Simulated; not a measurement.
Question: All-electron atom: No2+ in [Rn] 5f12.5 6d1 7p0.5 (fractional occupations, a model configuration). Calculated with a radial shooting solver on a logarithmic mesh with Libxc functionals: scalar-relativistic Kohn-Sham, PBE, spin-unpolarised, spherical densities, finite nucleus; Fermi nuclear charge, rms radius 5.9 fm (estimated from 0.836 A^(1/3) + 0.57 fm). Some entries of the table are withheld. Estimate them.

orbital  occ.  eigenvalue (hartree)  r(max) (bohr)
1s          2             -5511.064       0.006633
2s          2             -1074.497        0.04084
2p          6             -855.6017        0.03612
3s          2             -280.5282         0.1166
3p          6             -221.1439            (1)
3d         10             -177.6453         0.1004
4s          2             -76.16316         0.2584
4p          6             -56.85201         0.2815
4d         10                   (2)         0.2839
4f         14             -23.72374         0.2421
5s          2             -18.30839         0.5236
5p          6             -12.07397         0.5882
5d         10              -6.33404         0.6537
6s          2              -3.19854          1.089
6p          6              -1.73732          1.328
5f       12.5              -1.10738         0.7777
6d          1              -0.60623          1.908
7p        0.5              -0.44136          3.582

Answer: 
(1) 3p r(max) (bohr): 0.1221
(2) 4d eigenvalue (hartree): -40.27210

The calculation behind this took 0.26 s of wall time on one thread (processor not recorded).
